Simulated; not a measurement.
Geometry (Å), basis 6-31G:
```xyz
2

N      0.00000     0.00000    -1.00556
P      0.00000     0.00000     0.46926
```

Output of a run of the program:

```
WARN dft: RAYON_NUM_THREADS=1 ignored (pool sized by the plan → 1); use --threads N
Functional definition: HF
integrals: 0.00 GiB planned
272 factors; integrals over basis functions are off by at most 1.1e-4 eV
mean field: 0.05 GiB planned
mean field evaluation 1: about -10727.2405 eV, gradient 4.5e1 eV
mean field evaluation 2: about -10727.3506 eV, gradient 4.5e1 eV
mean field evaluation 4: about -10738.0945 eV, gradient 3.8e0 eV
mean field evaluation 8: about -10738.8865 eV, gradient 1.8e0 eV
mean field evaluation 16: about -10739.5354 eV, gradient 2.6e-1 eV
mean field evaluation 32: about -10739.5303 eV, gradient 7.7e-1 eV
mean field evaluation 64: about -10738.6999 eV, gradient 1.7e0 eV
mean field evaluation 96: about -10738.3176 eV, gradient 5.0e-1 eV
mean field evaluation 128: about -10738.3037 eV, gradient 4.6e-1 eV
mean field evaluation 160: about -10738.0624 eV, gradient 2.3e0 eV
mean field evaluation 192: about -10738.4891 eV, gradient 1.2e-6 eV
mean field evaluation 224: about -10738.4815 eV, gradient 4.7e-1 eV
mean field evaluation 256: about -10729.9266 eV, gradient 2.5e1 eV
mean field evaluation 288: about -10735.7725 eV, gradient 1.1e1 eV
mean field evaluation 320: about -10733.8250 eV, gradient 1.8e1 eV
mean field evaluation 352: about -10738.2100 eV, gradient 2.0e0 eV
mean field evaluation 384: about -10733.6073 eV, gradient 9.0e0 eV
mean field evaluation 416: about -10738.4164 eV, gradient 2.3e0 eV
mean field evaluation 448: about -10738.4301 eV, gradient 2.7e0 eV
mean field evaluation 480: about -10738.6679 eV, gradient 9.4e-1 eV
mean field evaluation 512: about -10737.4827 eV, gradient 3.9e0 eV
mean field evaluation 544: about -10734.7692 eV, gradient 7.6e-1 eV
mean field evaluation 576: about -10738.2382 eV, gradient 3.2e-1 eV
mean field evaluation 608: about -10738.1872 eV, gradient 5.0e-1 eV
mean field evaluation 640: about -10738.2267 eV, gradient 2.4e-1 eV
mean field evaluation 672: about -10738.2465 eV, gradient 6.3e-1 eV
mean field evaluation 704: about -10738.2099 eV, gradient 3.0e-1 eV
mean field evaluation 736: about -10732.7675 eV, gradient 2.1e-2 eV
mean field evaluation 768: about -10737.3316 eV, gradient 4.7e0 eV
mean field evaluation 800: about -10734.4554 eV, gradient 3.3e-1 eV
mean field evaluation 832: about -10735.0783 eV, gradient 5.4e-1 eV
mean field evaluation 864: about -10735.1228 eV, gradient 2.8e-4 eV
mean field evaluation 896: about -10734.9170 eV, gradient 3.7e-1 eV
mean field evaluation 928: about -10734.3230 eV, gradient 1.4e-1 eV
mean field evaluation 960: about -10730.6040 eV, gradient 3.3e1 eV
mean field evaluation 992: about -10738.2214 eV, gradient 1.6e-1 eV
mean field evaluation 1024: about -10738.4891 eV, gradient 1.5e-3 eV
mean field evaluation 1056: about -10737.4658 eV, gradient 4.1e0 eV
mean field -10739.53587823 eV, -394.6706640062 hartree, gradient 2.6e-6 eV, S^2 1.566856; 9 other end points of the search recorded, 0 dependent functions left out
determinant -10739.53587823 eV, -394.6706640062 hartree, with singles and doubles -10743.93706908 eV, -394.8324047867 hartree
determinant -10738.48908189 eV, -394.6321949503 hartree, with singles and doubles -10742.71620188 eV, -394.7875387446 hartree
6 core orbitals not correlated
reference -10739.53587823 eV, -394.6706640062 hartree; 5, 4 occupied and 11, 12 virtual orbitals, 272 factors
second order -3.04542069 eV of doubles, -0.00000000 eV of singles
coupled cluster: 0.05 GiB planned
cycle   1  -4.40676349 eV  change   -5.6e-3 eV  update   6.0e-3
cycle   2  -4.41900449 eV  change   -1.2e-2 eV  update   4.5e-3
cycle   3  -4.42558331 eV  change   -6.6e-3 eV  update   2.0e-3
cycle   4  -4.43420040 eV  change   -8.6e-3 eV  update   1.2e-3
cycle   5  -4.43989130 eV  change   -5.7e-3 eV  update   5.8e-4
cycle   6  -4.44129731 eV  change   -1.4e-3 eV  update   2.2e-4
cycle   7  -4.44144806 eV  change   -1.5e-4 eV  update   6.5e-5
cycle   8  -4.44150543 eV  change   -5.7e-5 eV  update   2.1e-5
cycle   9  -4.44152801 eV  change   -2.3e-5 eV  update   7.9e-6
cycle  10  -4.44153415 eV  change   -6.1e-6 eV  update   2.7e-6
coupled cluster: 0.05 GiB planned
perturbative correction -0.15605340 eV, -0.0057348566 hartree
WARN: the results are in doubt because among natural orbitals full CI differs from the method by -0.095 eV
Total energy: -10744.13346578 eV, -394.8396222323 hartree
In doubt: among natural orbitals full CI differs from the method by -0.095 eV
```

Task: Write an input that produces this run.

Result: This is not unique; one that fits is 
Input:
```yaml
crystal:
  periodic: [false, false, false]
  atoms:
    - {symbol: N, position_ang: [-0.00000000, -0.00000000, -1.00555951]}
    - {symbol: P, position_ang: [0.00000000, 0.00000000, 0.46926111]}
basis:
  gaussian:
    orbitals: 6-31G
total_charge: 1
magnetization: {spin_polarized: true, initial_magnetization: 1}
correlation: {method: ccsd_t, electrons: outside_noble_gas}
```

The determinant is spin-contaminated: <S^2> is 1.57 against 0.75 for a pure state.
